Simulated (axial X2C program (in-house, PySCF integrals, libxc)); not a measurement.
What spin–orbit coupling does to FrS

All values were computed with an axial X2C code built on PySCF integrals. Spin-free means the one-electron spin-free X2C Hamiltonian; two-component (2c) means X2C with spin–orbit coupling and atomic mean-field two-electron Coulomb and Gaunt terms, so the difference of the two also holds small scalar two-electron terms. Basis: Fr dyall-cv3z [16s18p12d6f1g], S dyall-av3z [9s8p3d2f] (cores contracted in-house); Gaussian nuclei, density fitting, unrestricted open shells. Masses: Fr 223.020 u, S 31.972 u.

Spin-free state: M_S = 1/2, Λ = 1 (beyond evenly filled blocks: π+α, π+β, π-α); fragments Fr + S.

```
  level  Re (Å)  ωe (cm⁻¹)  De (eV)   μ (D)
   PBE0   3.117      188.1    2.576  -10.09
     HF   3.237      174.7    1.481  -11.77
    MP2   3.148      186.2    2.502     n/a
   CCSD   3.168      183.5    2.430     n/a
CCSD(T)   3.163      183.9    2.470     n/a
   BLYP   3.180      173.0    2.491   -9.69
```

Correlated methods: 15 electrons correlated (number of frozen shells: Fr 5 s, 4 p, 3 d, 1 f; S 2 s, 1 p), 295 virtual spin orbitals or spinors in MP2, 90 natural virtuals in coupled cluster.

Dipoles are positive if S is the positive end.

Problem. Within this multiplet, which Ω should lie lowest by the rule for regular and inverted multiplets?

Solution. The open π shell holds three electrons, one hole, so the multiplet is inverted: Ω = Λ + 1/2 = 3/2. The PBE0 2c search agrees, though Ω = 1/2 of the search lies only 0.05 eV higher.

Two-component determinant lowest at the distance of the search:

Ω = 3/2 (⟨Sz⟩ = 0.50, ⟨Lz⟩ = 1.00 at HF); fragments Fr + S.

```csv
level,Re (Å),ωe (cm⁻¹),De (eV),μ (D)
PBE0,3.105,189.4,2.607,-9.94
HF,3.226,176.0,1.501,-11.60
MP2,3.138,187.3,2.508,n/a
CCSD,3.158,184.6,2.444,n/a
CCSD(T),3.153,185.1,2.475,n/a
BLYP,3.168,174.4,2.523,-9.54
```

Problem. From the two tables, how do the constants change at the CCSD(T) level (2c against spin-free)?

Solution. At the CCSD(T) level Re falls by 0.010 Å and ωe goes up by 1.2 cm⁻¹; De changes by 0.005 eV.

The state is a single determinant with fixed occupations, the lowest that a limited PBE0 search found. De is counted from the lowest determinant-based energies of the atoms at the same level, without counterpoise correction. Density functionals use the spin component along the axis (collinear). CCSD and (T) use frozen natural virtuals with an MP2 correction for the truncation; (T) itself is uncorrected, so its De runs slightly low. In 2c an atomic determinant is not the ground J level, so De misses part of the atomic spin–orbit lowering. This holds for PBE0, BLYP. Other states lie close and PBE0, whose exact exchange favours high spin, may order them wrongly; the determinant shown need not be the ground state. The nearest other spin-free determinant of the search, M_S = 1/2, Λ = 0, lies 0.10 eV up at the distance of the search. Without a current term, density functionals place determinants with orbital angular momentum somewhat too high. At some level and bond length an empty orbital lies below a filled one.

Cost: 10 timed runs behind this (inputs of 2 atoms) needed 6.8 to 66 s of wall time each (median 18 s), on one thread of Arm Neoverse V1. The hosts were shared with other jobs.
